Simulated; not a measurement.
The californium ion Cf25+, 73 electrons, occupied as [Xe] 4f14 5d5. Calculated with a radial shooting solver on a logarithmic mesh with Libxc functionals: scalar-relativistic Kohn-Sham, PW91, spin-polarised, spherical densities, finite nucleus; open shells are filled with parallel spins first (spin-orbit coupling, left out, can overturn this in heavy ions); Fermi nuclear charge, rms radius 5.84 fm (estimated from 0.836 A^(1/3) + 0.57 fm).

Unscreened Slater integrals over Kohn-Sham orbitals (eV). They are taken over the spin-up orbitals.

| integral | value |
|---|---|
| F0(5d,5d) | 35.590 |
| F2(5d,5d) | 18.950 |
| F4(5d,5d) | 13.121 |
| F0(5d,5p) | 37.078 |
| F2(5d,5p) | 19.671 |
| G1(5d,5p) | 24.756 |
| G3(5d,5p) | 15.804 |
| F0(5d,5s) | 38.540 |
| G2(5d,5s) | 17.832 |
| F0(5d,4f) | 44.390 |
| F2(5d,4f) | 13.301 |
| F4(5d,4f) | 6.7268 |
| G1(5d,4f) | 3.8003 |
| G3(5d,4f) | 4.0920 |
| G5(5d,4f) | 3.4659 |
| F0(5p,5p) | 38.860 |
| F2(5p,5p) | 20.988 |
| F0(5p,5s) | 40.646 |
| G1(5p,5s) | 26.831 |
| F0(5p,4f) | 47.542 |
| F2(5p,4f) | 15.446 |
| G2(5p,4f) | 4.6570 |
| G4(5p,4f) | 4.3713 |
| F0(5s,5s) | 42.854 |
| F0(5s,4f) | 51.427 |
| G3(5s,4f) | 5.9560 |
| F0(4f,4f) | 79.308 |
| F2(4f,4f) | 41.377 |
| F4(4f,4f) | 26.837 |
| F6(4f,4f) | 19.581 |

Derived for the open shells (J is the average intra-shell exchange parameter used in DFT+U). 5d: Racah B = F2/49 - 5 F4/441 = 0.2380 eV, C = 35 F4/441 = 1.041 eV, C/B = 4.38, F4/F2 = 0.692, J = (F2 + F4)/14 = 2.291 eV.

Timing: the run behind this took 0.43 s of wall time on one thread (processor not recorded).
